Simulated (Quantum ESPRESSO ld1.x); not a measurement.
Input (ld1.x (Quantum ESPRESSO 7.5)):

```
 &input
    atom='Lr',
    iswitch=1,
    rel=2,
    dft='PW91',
    config='[Hg] 5f2',
    rel_dist='energy',
    lsmall=.true.,
    prefix='ld1',
    max_out_wfc=37,
    file_charge='ld1.rho',
 /
```

Command: `OMP_NUM_THREADS=1 ld1.x < ld1.in > ld1.out`

Output (excerpt):

```
     Program LD1 v.7.5 starts

     --------------------------- All-electron run ----------------------------

     dirac relativistic calculation

     atomic number is103.00
     dft =PW91   lsd =0 sic =0 latt =0  beta=0.20 tr2=1.0E-14
     Exchange-correlation= PW91
                           (   1   4   2   2   0   0   0)
     mesh =2155 r(mesh) =  99.21319 a.u. xmin = -8.00 dx = 0.00800
     1 Ry =  13.60569312 eV, c = 137.03599908

     n l j   nl                  e(Ry)          e(Ha)          e(eV)
     Spin orbit split results
     1 0 0.5 1S 1( 2.00)    -11345.0546     -5672.5273   -154357.3319
     2 0 0.5 2S 1( 2.00)     -2245.8450     -1122.9225    -30556.2778
     2 1 0.5 2P 1( 2.00)     -2172.4477     -1086.2239    -29557.6568
     2 1 1.5 2P 1( 4.00)     -1669.1996      -834.5998    -22710.6174
     3 0 0.5 3S 1( 2.00)      -613.7029      -306.8515     -8349.8535
     3 1 0.5 3P 1( 2.00)      -580.7512      -290.3756     -7901.5222
     3 1 1.5 3P 1( 4.00)      -461.3314      -230.6657     -6276.7330
     4 0 0.5 4S 1( 2.00)      -192.5294       -96.2647     -2619.4962
     4 1 0.5 4P 1( 2.00)      -177.2957       -88.6479     -2412.2315
     4 1 1.5 4P 1( 4.00)      -144.2750       -72.1375     -1962.9619
     3 2 1.5 3D 1( 4.00)      -412.3773      -206.1887     -5610.6791
     3 2 2.5 3D 1( 6.00)      -390.0704      -195.0352     -5307.1784
     5 0 0.5 5S 1( 2.00)       -71.5842       -35.7921      -973.9533
     5 1 0.5 5P 1( 2.00)       -65.1073       -32.5537      -885.8305
     5 1 1.5 5P 1( 4.00)       -55.7686       -27.8843      -758.7706
     4 2 1.5 4D 1( 4.00)      -121.1191       -60.5595     -1647.9091
     4 2 2.5 4D 1( 6.00)      -115.3672       -57.6836     -1569.6512
     6 0 0.5 6S 1( 2.00)       -34.7621       -17.3811      -472.9629
     5 2 1.5 5D 1( 4.00)       -46.2573       -23.1287      -629.3627
     5 2 2.5 5D 1( 6.00)       -44.7613       -22.3806      -609.0084
     4 3 2.5 4F 1( 6.00)       -84.9480       -42.4740     -1155.7766
     4 3 3.5 4F 1( 8.00)       -83.3109       -41.6554     -1133.5022
     5 3 2.5 5F 1( 2.00)       -33.3532       -16.6766      -453.7938
     5 3 3.5 5F 1( 0.00)       -33.0038       -16.5019      -449.0397
     Averaged results
     1 0     1S 1( 2.00)    -11345.0546     -5672.5273   -154357.3319
     2 0     2S 1( 2.00)     -2245.8450     -1122.9225    -30556.2778
     2 1     2P 1( 6.00)     -1836.9490      -918.4745    -24992.9639
     3 0     3S 1( 2.00)      -613.7029      -306.8515     -8349.8535
     3 1     3P 1( 6.00)      -501.1380      -250.5690     -6818.3294
     4 0     4S 1( 2.00)      -192.5294       -96.2647     -2619.4962
     4 1     4P 1( 6.00)      -155.2819       -77.6410     -2112.7184
     3 2     3D 1(10.00)      -398.9932      -199.4966     -5428.5787
     5 0     5S 1( 2.00)       -71.5842       -35.7921      -973.9533
     5 1     5P 1( 6.00)       -58.8815       -29.4408      -801.1239
     4 2     4D 1(10.00)      -117.6680       -58.8340     -1600.9544
     6 0     6S 1( 2.00)       -34.7621       -17.3811      -472.9629
     5 2     5D 1(10.00)       -45.3597       -22.6798      -617.1501
     4 3     4F 1(14.00)       -84.0125       -42.0063     -1143.0484
     5 3     5F 1( 2.00)       -33.1536       -16.5768      -451.0771

     final scf error:  8.7E-15 reached in  48 iterations

     Etot =  -75276.763900 Ry,  -37638.381950 Ha,-1024192.548921 eV

     Ekin =  100228.306349 Ry,   50114.153175 Ha, 1363675.578428 eV
     Encl = -198798.548756 Ry,  -99399.274378 Ha,-2704792.047669 eV
     Eh   =   24447.981714 Ry,   12223.990857 Ha,  332631.736683 eV
     Exc  =   -1154.503208 Ry,    -577.251604 Ha,  -15707.816363 eV

     normalization and overlap integrals

     s(1S/1S) =  1.000000  <r> =   0.0114  <r2> =    0.0002  r(max) =   0.0065
     s(2S/2S) =  1.000000  <r> =   0.0469  <r2> =    0.0027  r(max) =   0.0400
     s(2P/2P) =  1.000000  <r> =   0.0373  <r2> =    0.0018  r(max) =   0.0284
     s(2P/2P) =  1.000000  <r> =   0.0492  <r2> =    0.0030  r(max) =   0.0381
     s(3S/3S) =  1.000000  <r> =   0.1230  <r2> =    0.0175  r(max) =   0.1150
     s(3P/3P) =  1.000000  <r> =   0.1148  <r2> =    0.0156  r(max) =   0.1053
     s(3P/3P) =  1.000000  <r> =   0.1360  <r2> =    0.0216  r(max) =   0.1256
     s(4S/4S) =  1.000000  <r> =   0.2646  <r2> =    0.0793  r(max) =   0.2539
     s(4P/4P) =  1.000000  <r> =   0.2614  <r2> =    0.0780  r(max) =   0.2499
     s(4P/4P) =  1.000000  <r> =   0.3010  <r2> =    0.1029  r(max) =   0.2886
     s(3D/3D) =  1.000000  <r> =   0.1165  <r2> =    0.0159  r(max) =   0.0965
     s(3D/3D) =  1.000000  <r> =   0.1225  <r2> =    0.0175  r(max) =   0.1012
     s(5S/5S) =  1.000000  <r> =   0.5258  <r2> =    0.3089  r(max) =   0.5093
     s(5P/5P) =  1.000000  <r> =   0.5378  <r2> =    0.3243  r(max) =   0.5175
     s(5P/5P) =  1.000000  <r> =   0.6094  <r2> =    0.4155  r(max) =   0.5882
     s(4D/4D) =  1.000000  <r> =   0.2936  <r2> =    0.0993  r(max) =   0.2751
     s(4D/4D) =  1.000000  <r> =   0.3047  <r2> =    0.1066  r(max) =   0.2840
     s(6S/6S) =  1.000000  <r> =   0.9638  <r2> =    1.0295  r(max) =   0.9582
     s(5D/5D) =  1.000000  <r> =   0.6426  <r2> =    0.4653  r(max) =   0.6122
     s(5D/5D) =  1.000000  <r> =   0.6626  <r2> =    0.4942  r(max) =   0.6321
     s(4F/4F) =  1.000000  <r> =   0.2853  <r2> =    0.0942  r(max) =   0.2363
     s(4F/4F) =  1.000000  <r> =   0.2904  <r2> =    0.0975  r(max) =   0.2401
     s(5F/5F) =  1.000000  <r> =   0.7324  <r2> =    0.6100  r(max) =   0.6793
     s(5F/5F) =  1.000000  <r> =   0.7416  <r2> =    0.6251  r(max) =   0.6902

     ------------------------ End of All-electron run ------------------------
```

Run on one thread of a shared host, so times are rough (Intel(R) Xeon(R) Processor @ 2.60GHz): 0.62 s of CPU time, 2 s wall, 48 iterations on 2155 mesh points.
